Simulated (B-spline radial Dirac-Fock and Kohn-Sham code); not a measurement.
How the binding energies of Po⁵²⁺ add up

System: the Po⁵²⁺ ion, configuration 1s2 2s2 2p6 3s2 3p6 3d10 4s2 4p2; nuclear rms radius 5.5628 fm (A = 209).

Level of theory: relaxed Dirac-Fock hole states (ΔSCF) with Breit and QED corrections and a finite nucleus; a radial finite-basis atomic code. Correlation energy is missing from these numbers. Energies are counted from the vacuum level.

All terms are in eV, carry their sign (relaxation lowers the binding energy) and add up to the binding energy; ⟨r⟩ is the mean radius of the orbital in the initial state.

| subshell | −ε (Koopmans) | relaxation | Breit | QED | binding energy | ⟨r⟩ (bohr) |
| --- | --- | --- | --- | --- | --- | --- |
| K | 96621.3 | -57.91 | -351.27 | -185.91 | 96026.2 | 0.016 |
| L1 | 19912.9 | -21.81 | -42.61 | -29.19 | 19819.3 | 0.065 |
| L2 | 19229.9 | -26.47 | -69.56 | -1.18 | 19132.7 | 0.053 |
| L3 | 16761.3 | -22.42 | -39.99 | -3.45 | 16695.4 | 0.062 |
| M1 | 6918.8 | -4.15 | -9.25 | -7.11 | 6898.3 | 0.165 |
| M2 | 6617.0 | -5.01 | -14.99 | -0.50 | 6596.5 | 0.156 |
| M3 | 6032.5 | -4.00 | -8.37 | -0.96 | 6019.2 | 0.171 |
| M4 | 5562.4 | -5.61 | -7.09 | 0.49 | 5550.2 | 0.148 |
| M5 | 5438.7 | -5.15 | -4.88 | 0.18 | 5428.9 | 0.153 |
| N1 | 3327.0 | -0.44 | -3.12 | -2.36 | 3321.0 | 0.329 |
| N2,3 | 3074.5 | -0.42 | -3.43 | -0.27 | 3070.3 | 0.346 |

For the deepest level, K (1s), the Breit terms make up -0.366 % of the binding energy, QED -0.194 % and orbital relaxation -0.060 %.

Going to the tabulated ground configuration of the next ion removes an electron from N2,3 (4p), computed at 3070.3 eV. NIST lists 3194 ± 4 eV as the ionisation energy of this species (theoretical), +123.65 eV from the computed value. Where a p, d or f shell is open in either ion the computed value averages over both j values and all terms, while the table refers to the lowest levels; that difference holds spin-orbit splitting (largest in heavy or highly charged ions), term energies where several electrons share open shells, and correlation, and it can reach 10 % or more.
